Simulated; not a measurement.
Input (B3LYP-D3(BJ)/def2-TZVP):

Input:
```yaml
crystal:
  periodic: [false, false, false]
  atoms:
    - {symbol: B, position_ang: [-0.00000000, -0.00000000, -0.86442063]}
    - {symbol: N, position_ang: [0.00000000, 0.00000000, 0.41605484]}
    - {symbol: H, position_ang: [0.00000000, 0.00000000, 1.40971927]}
basis:
  gaussian:
    orbitals: def2-TZVP
hamiltonian:
  xc: b3lyp
  dispersion: d3bj
total_charge: -1
phonons: {temperatures: {t_min: 298.15, t_max: 298.15, t_step: 100}}
```

Output:

```
WARN dft: RAYON_NUM_THREADS=1 ignored (pool sized by the plan → 1); use --threads N
Functional definition: B3LYP
integrals: 0.01 GiB planned
368 factors; their error is unknown
mean field: 0.12 GiB planned
mean field evaluation 1: about -2181.8957 eV, gradient 1.6e1 eV
mean field evaluation 2: about -2181.3783 eV, gradient 2.0e1 eV
mean field evaluation 4: about -2182.7525 eV, gradient 1.9e0 eV
mean field evaluation 8: about -2182.7609 eV, gradient 1.6e-2 eV
mean field evaluation 16: about -2182.7632 eV, gradient 4.1e-5 eV
mean field -2182.76318302 eV, -80.2150674458 hartree, gradient 4.1e-5 eV, S^2 0.000000; 0 other end points of the search recorded, 0 dependent functions left out
the calculation of the forces begins
reference -2182.76335652 eV, -80.2150738219 hartree; 7, 7 occupied and 61, 61 virtual orbitals, 368 factors
these checks for a lower state are left out or cut short: stability, starts, cluster_reference, orbital_swaps, neighbouring_geometries, increment
integrals: 0.01 GiB planned
368 factors; their error is unknown
mean field: 0.12 GiB planned
mean field -2182.76318325 eV, -80.2150674544 hartree, gradient 6.0e-7 eV, S^2 0.000000; 0 other end points of the search recorded, 0 dependent functions left out
the calculation of the forces begins
reference -2182.76335675 eV, -80.2150738305 hartree; 7, 7 occupied and 61, 61 virtual orbitals, 368 factors
these checks for a lower state are left out or cut short: stability, starts, cluster_reference, orbital_swaps, neighbouring_geometries, increment
integrals: 0.01 GiB planned
368 factors; their error is unknown
mean field: 0.12 GiB planned
mean field evaluation 32: about -2182.7632 eV, gradient 6.0e-7 eV
mean field -2182.76318325 eV, -80.2150674544 hartree, gradient 6.0e-7 eV, S^2 0.000000; 0 other end points of the search recorded, 0 dependent functions left out
the calculation of the forces begins
reference -2182.76335675 eV, -80.2150738305 hartree; 7, 7 occupied and 61, 61 virtual orbitals, 368 factors
these checks for a lower state are left out or cut short: stability, starts, cluster_reference, orbital_swaps, neighbouring_geometries, increment
integrals: 0.01 GiB planned
368 factors; their error is unknown
mean field: 0.12 GiB planned
mean field -2182.76318325 eV, -80.2150674544 hartree, gradient 6.0e-7 eV, S^2 0.000000; 0 other end points of the search recorded, 0 dependent functions left out
the calculation of the forces begins
reference -2182.76335675 eV, -80.2150738305 hartree; 7, 7 occupied and 61, 61 virtual orbitals, 368 factors
these checks for a lower state are left out or cut short: stability, starts, cluster_reference, orbital_swaps, neighbouring_geometries, increment
integrals: 0.01 GiB planned
368 factors; their error is unknown
mean field: 0.12 GiB planned
mean field -2182.76318325 eV, -80.2150674544 hartree, gradient 6.0e-7 eV, S^2 0.000000; 0 other end points of the search recorded, 0 dependent functions left out
the calculation of the forces begins
reference -2182.76335675 eV, -80.2150738305 hartree; 7, 7 occupied and 61, 61 virtual orbitals, 368 factors
these checks for a lower state are left out or cut short: stability, starts, cluster_reference, orbital_swaps, neighbouring_geometries, increment
integrals: 0.01 GiB planned
368 factors; their error is unknown
mean field: 0.12 GiB planned
mean field -2182.76297369 eV, -80.2150597531 hartree, gradient 6.0e-7 eV, S^2 0.000000; 0 other end points of the search recorded, 0 dependent functions left out
the calculation of the forces begins
reference -2182.76314717 eV, -80.2150661285 hartree; 7, 7 occupied and 61, 61 virtual orbitals, 368 factors
these checks for a lower state are left out or cut short: stability, starts, cluster_reference, orbital_swaps, neighbouring_geometries, increment
integrals: 0.01 GiB planned
368 factors; their error is unknown
mean field: 0.12 GiB planned
mean field evaluation 64: about -2182.7630 eV, gradient 6.0e-7 eV
mean field -2182.76298891 eV, -80.2150603124 hartree, gradient 6.0e-7 eV, S^2 0.000000; 0 other end points of the search recorded, 0 dependent functions left out
the calculation of the forces begins
reference -2182.76316243 eV, -80.2150666892 hartree; 7, 7 occupied and 61, 61 virtual orbitals, 368 factors
these checks for a lower state are left out or cut short: stability, starts, cluster_reference, orbital_swaps, neighbouring_geometries, increment
integrals: 0.01 GiB planned
368 factors; their error is unknown
mean field: 0.12 GiB planned
mean field -2182.76318422 eV, -80.2150674899 hartree, gradient 6.0e-7 eV, S^2 0.000000; 0 other end points of the search recorded, 0 dependent functions left out
the calculation of the forces begins
reference -2182.76335772 eV, -80.2150738660 hartree; 7, 7 occupied and 61, 61 virtual orbitals, 368 factors
these checks for a lower state are left out or cut short: stability, starts, cluster_reference, orbital_swaps, neighbouring_geometries, increment
integrals: 0.01 GiB planned
368 factors; their error is unknown
mean field: 0.12 GiB planned
mean field -2182.76318422 eV, -80.2150674899 hartree, gradient 6.0e-7 eV, S^2 0.000000; 0 other end points of the search recorded, 0 dependent functions left out
the calculation of the forces begins
reference -2182.76335772 eV, -80.2150738660 hartree; 7, 7 occupied and 61, 61 virtual orbitals, 368 factors
these checks for a lower state are left out or cut short: stability, starts, cluster_reference, orbital_swaps, neighbouring_geometries, increment
integrals: 0.01 GiB planned
368 factors; their error is unknown
mean field: 0.12 GiB planned
mean field -2182.76318422 eV, -80.2150674899 hartree, gradient 6.0e-7 eV, S^2 0.000000; 0 other end points of the search recorded, 0 dependent functions left out
the calculation of the forces begins
reference -2182.76335772 eV, -80.2150738660 hartree; 7, 7 occupied and 61, 61 virtual orbitals, 368 factors
these checks for a lower state are left out or cut short: stability, starts, cluster_reference, orbital_swaps, neighbouring_geometries, increment
integrals: 0.01 GiB planned
368 factors; their error is unknown
mean field: 0.12 GiB planned
mean field evaluation 96: about -2182.7632 eV, gradient 6.0e-7 eV
mean field -2182.76318422 eV, -80.2150674899 hartree, gradient 6.0e-7 eV, S^2 0.000000; 0 other end points of the search recorded, 0 dependent functions left out
the calculation of the forces begins
reference -2182.76335772 eV, -80.2150738660 hartree; 7, 7 occupied and 61, 61 virtual orbitals, 368 factors
these checks for a lower state are left out or cut short: stability, starts, cluster_reference, orbital_swaps, neighbouring_geometries, increment
integrals: 0.01 GiB planned
368 factors; their error is unknown
mean field: 0.12 GiB planned
mean field -2182.76281912 eV, -80.2150540730 hartree, gradient 6.1e-7 eV, S^2 0.000000; 0 other end points of the search recorded, 0 dependent functions left out
the calculation of the forces begins
reference -2182.76299257 eV, -80.2150604472 hartree; 7, 7 occupied and 61, 61 virtual orbitals, 368 factors
these checks for a lower state are left out or cut short: stability, starts, cluster_reference, orbital_swaps, neighbouring_geometries, increment
integrals: 0.01 GiB planned
368 factors; their error is unknown
mean field: 0.12 GiB planned
mean field -2182.76281778 eV, -80.2150540235 hartree, gradient 6.0e-7 eV, S^2 0.000000; 0 other end points of the search recorded, 0 dependent functions left out
the calculation of the forces begins
reference -2182.76299133 eV, -80.2150604014 hartree; 7, 7 occupied and 61, 61 virtual orbitals, 368 factors
these checks for a lower state are left out or cut short: stability, starts, cluster_reference, orbital_swaps, neighbouring_geometries, increment
integrals: 0.01 GiB planned
368 factors; their error is unknown
mean field: 0.12 GiB planned
mean field -2182.76318340 eV, -80.2150674599 hartree, gradient 6.0e-7 eV, S^2 0.000000; 0 other end points of the search recorded, 0 dependent functions left out
the calculation of the forces begins
reference -2182.76335690 eV, -80.2150738360 hartree; 7, 7 occupied and 61, 61 virtual orbitals, 368 factors
these checks for a lower state are left out or cut short: stability, starts, cluster_reference, orbital_swaps, neighbouring_geometries, increment
integrals: 0.01 GiB planned
368 factors; their error is unknown
mean field: 0.12 GiB planned
mean field evaluation 128: about -2182.7632 eV, gradient 6.0e-7 eV
mean field -2182.76318340 eV, -80.2150674599 hartree, gradient 6.0e-7 eV, S^2 0.000000; 0 other end points of the search recorded, 0 dependent functions left out
the calculation of the forces begins
reference -2182.76335690 eV, -80.2150738360 hartree; 7, 7 occupied and 61, 61 virtual orbitals, 368 factors
these checks for a lower state are left out or cut short: stability, starts, cluster_reference, orbital_swaps, neighbouring_geometries, increment
integrals: 0.01 GiB planned
368 factors; their error is unknown
mean field: 0.12 GiB planned
mean field -2182.76318340 eV, -80.2150674599 hartree, gradient 6.0e-7 eV, S^2 0.000000; 0 other end points of the search recorded, 0 dependent functions left out
the calculation of the forces begins
reference -2182.76335690 eV, -80.2150738360 hartree; 7, 7 occupied and 61, 61 virtual orbitals, 368 factors
these checks for a lower state are left out or cut short: stability, starts, cluster_reference, orbital_swaps, neighbouring_geometries, increment
integrals: 0.01 GiB planned
368 factors; their error is unknown
mean field: 0.12 GiB planned
mean field -2182.76318340 eV, -80.2150674599 hartree, gradient 6.0e-7 eV, S^2 0.000000; 0 other end points of the search recorded, 0 dependent functions left out
the calculation of the forces begins
reference -2182.76335690 eV, -80.2150738360 hartree; 7, 7 occupied and 61, 61 virtual orbitals, 368 factors
these checks for a lower state are left out or cut short: stability, starts, cluster_reference, orbital_swaps, neighbouring_geometries, increment
integrals: 0.01 GiB planned
368 factors; their error is unknown
mean field: 0.12 GiB planned
mean field -2182.76303589 eV, -80.2150620391 hartree, gradient 6.0e-7 eV, S^2 0.000000; 0 other end points of the search recorded, 0 dependent functions left out
the calculation of the forces begins
reference -2182.76320946 eV, -80.2150684176 hartree; 7, 7 occupied and 61, 61 virtual orbitals, 368 factors
these checks for a lower state are left out or cut short: stability, starts, cluster_reference, orbital_swaps, neighbouring_geometries, increment
integrals: 0.01 GiB planned
368 factors; their error is unknown
mean field: 0.12 GiB planned
mean field evaluation 160: about -2182.7630 eV, gradient 6.1e-7 eV
mean field -2182.76302202 eV, -80.2150615292 hartree, gradient 6.1e-7 eV, S^2 0.000000; 0 other end points of the search recorded, 0 dependent functions left out
the calculation of the forces begins
reference -2182.76319545 eV, -80.2150679027 hartree; 7, 7 occupied and 61, 61 virtual orbitals, 368 factors
WARN: phonons: modes at or below zero, which the zero-point energy, F, S and C_V leave out: 2, the lowest at -205.10 cm⁻¹ …
Total energy: -2182.81311760 eV, -80.2169025080 hartree
Atom 0 at    -0.000000    -0.000000    -0.864421 Å, force     0.000000    -0.000000     0.000029 eV/Å
Atom 1 at     0.000000     0.000000     0.416055 Å, force    -0.000000     0.000000    -0.000058 eV/Å
Atom 2 at     0.000000     0.000000     1.409719 Å, force     0.000000    -0.000000     0.000029 eV/Å
Dipole moment:     0.000000    -0.000000     1.079671 e Å
Vibrations: -205.10 -205.10 1660.67 3799.05 cm⁻¹, zero-point energy 0.338460 eV
```
